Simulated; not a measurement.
`BC([SiH3])=S` + acetic acid → `CC(=O)O[SiH3]` + `BC=S` at 500 K and 1 bar (ligand exchange at the Si–C bond).

Computed with an electronic-structure code on PBE0-D4/def2-TZVP structures; ΔE is electronic, products minus reactants. CCSD(T)/CBS adds triple-zeta CCSD(T) − MP2 to the extrapolated MP2 energy (def2 sets, frozen cores). This one scheme is used for every species. Each species was taken in one conformer, which may not be the lowest. Close contacts that the SMILES don't draw, and that count in the energies: S···B 2.10 Å in `BC([SiH3])=S`; S···B 2.17 Å in `BC=S`.

| species | CCSD(T)/CBS energy (Eh) | H − E (kJ/mol) | S (J/(mol·K)) |
| --- | --- | --- | --- |
| `BC([SiH3])=S` | -752.65746 | 179.1 | 383.9 |
| `CC(=O)O` | -228.87529 | 193.9 | 329.7 |
| `CC(=O)O[SiH3]` | -519.18600 | 247.8 | 400.4 |
| `BC=S` | -462.37211 | 122.8 | 302.7 |

H − E and S are ideal-gas, rigid-rotor, harmonic terms from PBE0-D4/def2-TZVP, for one conformer and one mirror image of each species. 1 Eh = 2625.50 kJ/mol, R = 8.31446 J/(mol·K).

Task: By hand: ΔE, ΔH, ΔS and ΔG.

Result: ΔE = (-519.18600) + (-462.37211) − (-752.65746) − (-228.87529) = -0.02536 Eh = -66.6 kJ/mol. Δ(H − E) = 247.8 + 122.8 − 179.1 − 193.9 = -2.4, so ΔH = -69.0 kJ/mol. ΔS = 400.4 + 302.7 − 383.9 − 329.7 = -10.5 J/(mol·K). ΔG = -69.0 − 500 × (-10.5)/1000 = -63.8 kJ/mol.

Task: By hand: the equilibrium constant, and the temperature at which ΔG would vanish if ΔH and ΔS stayed fixed.

Result: log₁₀ K = −ΔG/(RT ln 10) = 6.7. ΔG = 0 at ΔH/ΔS = 6571 K, far beyond where these terms or the molecules hold.

The number of gas molecules stays the same, so ΔS is small and ΔH decides. A doubt of 5 kJ/mol in ΔE shifts log₁₀ K by 0.5 here. Other conformers and mirror images would add mixing entropy, several J/(mol·K) or more a flexible species. These are equilibria of isolated gas molecules and say nothing of rates. Largest T1 diagnostic: 0.021 (customary marks: 0.02 for closed shells, 0.045 for open ones).

Wall-clock times of runs on species here (6 to 11 atoms): PBE0-D4/def2-TZVP relaxation (4 runs), 7.5 to 41 s each; PBE0-D4/def2-TZVP vibrational analysis (4 runs), 20 s to 2.5 min each. They ran on 2 to 4 threads of Arm Neoverse V1 or Intel Xeon 6975P-C (where recorded). Some hosts were shared, and the program was a development build.
